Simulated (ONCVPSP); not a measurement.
## How hard is this Al (Z = 13) ONCV potential?

* Element: aluminium
* Generator: ONCVPSP 4.0.1
* Type: optimised norm-conserving Vanderbilt (ONCV)
* Functional: PBE
* Relativity: scalar-relativistic
* Frozen core: [Ne]
* Valence charge: 3
* Reference configuration: 3s1.75 3p1.25
* Partial waves: 3s: rc 2.35 bohr, ncon 3, nbas 8, qcut 2.1 1/bohr, local; 3p: rc 2.80 bohr, ncon 3, nbas 7, qcut 2.6 1/bohr, 2 projectors, debl 2.8 Ha; d scattering state at 0.46 Ha: rc 2.45 bohr, ncon 3, nbas 7, qcut 3.5 1/bohr, 2 projectors, debl 3.5 Ha
* Local potential: the s channel
* Core correction: none

**Question.** For each optimised wave give the share of its norm inside rc, the residual kinetic energy above qcut (Ha) and the cutoffs (Ha) for errors of 10, 1, 0.1 and 0.01 mHa per electron.

**Answer.**

```csv
wave,norm inside rc,residual KE,10 mHa,1 mHa,0.1 mHa,0.01 mHa
3s,0.489,4.8e-03,1.0,11.7,36.0,75.9
3p,0.400,9.3e-06,1.3,2.1,2.7,3.7
p projector 2,0.217,2.3e-01,4.5,6.8,9.1,23.2
d projector 1,0.219,7.0e-04,3.7,5.8,24.6,42.0
d projector 2,0.228,6.4e-01,26.7,45.8,87.8,not reached
```

The occupied waves need 12 Ha and 36 Ha for 1 and 0.1 mHa. The cutoffs count occupied waves only; projector 2 of the d channel, the hardest unoccupied one, needs 46 Ha at the loose tolerance.

Cost: the ONCVPSP run behind this took 2.4 s (wall time) on one thread (processor not recorded).
